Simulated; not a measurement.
The numbers below are computed, except where a source is named.
Species: Md III. Configuration: [Rn] 5f13. Code: a radial shooting solver on a logarithmic mesh with Libxc functionals. Model: Dirac Kohn-Sham, LDA (Slater exchange, Perdew-Wang correlation), spin-unpolarised, spherical densities, finite nucleus; open shells are shared between the two j in proportion to 2j + 1; Fermi nuclear charge, rms radius 5.89 fm (estimated from 0.836 A^(1/3) + 0.57 fm).

Normalised radial functions P(r) = r R(r) (large component), r in bohr:

| r | 6s1/2 | 6p1/2 | 6p3/2 |
|---|---|---|---|
| 0.0007693 | 0.0797 | 0.0154 | 0.0010 |
| 0.001194 | 0.1017 | 0.0223 | 0.0023 |
| 0.00187 | 0.1254 | 0.0328 | 0.0051 |
| 0.002903 | 0.1449 | 0.0488 | 0.0110 |
| 0.004507 | 0.1501 | 0.0733 | 0.0229 |
| 0.006998 | 0.1236 | 0.1090 | 0.0455 |
| 0.01095 | 0.0438 | 0.1553 | 0.0842 |
| 0.01701 | -0.0877 | 0.1935 | 0.1349 |
| 0.02641 | -0.2081 | 0.1768 | 0.1694 |
| 0.041 | -0.1657 | 0.0381 | 0.1178 |
| 0.06418 | 0.1281 | -0.1997 | -0.0750 |
| 0.09965 | 0.3000 | -0.2312 | -0.2306 |
| 0.1547 | -0.1352 | 0.1740 | 0.0001 |
| 0.2402 | -0.3801 | 0.3224 | 0.3203 |
| 0.376 | 0.4209 | -0.3634 | -0.1137 |
| 0.5839 | 0.2978 | -0.3263 | -0.4393 |
| 0.9066 | -0.9002 | 0.7264 | 0.3483 |
| 1.408 | -0.9199 | 0.9493 | 0.9109 |
| 2.203 | -0.2746 | 0.3965 | 0.5822 |
| 3.421 | -0.0250 | 0.0606 | 0.1470 |
| 5.312 | -0.0004 | 0.0023 | 0.0112 |

6s1/2: eigenvalue -76.664 eV, 5 radial nodes at r = 0.0129, 0.0544, 0.140, 0.306, 0.651 bohr, <r> = 1.23 bohr, 90 % of the charge inside 1.76 bohr. 6p1/2: eigenvalue -52.818 eV, 4 radial nodes at r = 0.0443, 0.132, 0.305, 0.675 bohr, <r> = 1.37 bohr, 90 % of the charge inside 1.98 bohr. 6p3/2: eigenvalue -37.095 eV, 4 radial nodes at r = 0.0554, 0.155, 0.350, 0.776 bohr, <r> = 1.65 bohr, 90 % of the charge inside 2.41 bohr.

Time and hardware: the run behind this took 0.16 s on one thread (processor not recorded).
